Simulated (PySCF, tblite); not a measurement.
C3H11ClGeSi2.
Numbering: `[CH3:1][C@@H:2]1[SiH2:3][CH2:4][Si@H:5]1[GeH2:6][Cl:7]` (hydrogens: H8, H9, H10 on C1; H11 on C2; H12, H13 on Si3; H14, H15 on C4; H16 on Si5; H17, H18 on Ge6)

Structure used (GFN2-xTB), in Å, numbered top down from 1:
```xyz
18
C3H11ClGeSi2 angstrom
C     -0.4157    2.2680    0.5558
C     -0.2181    1.0690   -0.3635
Si    -1.8211    0.0854   -0.7885
C     -1.1042   -1.3805    0.2223
Si     0.5733   -0.4815    0.4649
Ge     2.2448   -1.4278   -0.9112
Cl     3.4554   -2.8614    0.0767
H     -0.9421    1.9741    1.4616
H      0.5403    2.7009    0.8476
H     -1.0000    3.0434    0.0622
H      0.3254    1.4073   -1.2491
H     -1.9826   -0.1952   -2.2159
H     -3.0456    0.6649   -0.2356
H     -1.6417   -1.5771    1.1456
H     -1.0435   -2.3261   -0.3114
H      1.0438   -0.3114    1.8469
H      3.2679   -0.4698   -1.5252
H      1.7550   -2.1758   -2.1539
```

Jobs on this species (18 atoms, 106 electrons) with PySCF (density fitting) and tblite. Hardware of each: an Arm Neoverse N1 with one thread, no GPU, shared host. Times come from a shared host and carry two figures at best.

| level and settings | work | basis functions | SCF cycles | wall time |
| --- | --- | --- | --- | --- |
| PBE0/pcSseg-1 | shieldings, ring-centre shieldings, charges and field gradients, density and orbital grids written | 219 | ? | ? |
| GFN2-xTB | Hessian by finite differences | – | – | – |
| GFN2-xTB | L-BFGS relaxation | – | – | – |

Problem. Fill in the missing figures.

Solution. 
- PBE0/pcSseg-1; shieldings, ring-centre shieldings, charges and field gradients, density and orbital grids written: 1.8 min, 11 SCF cycles
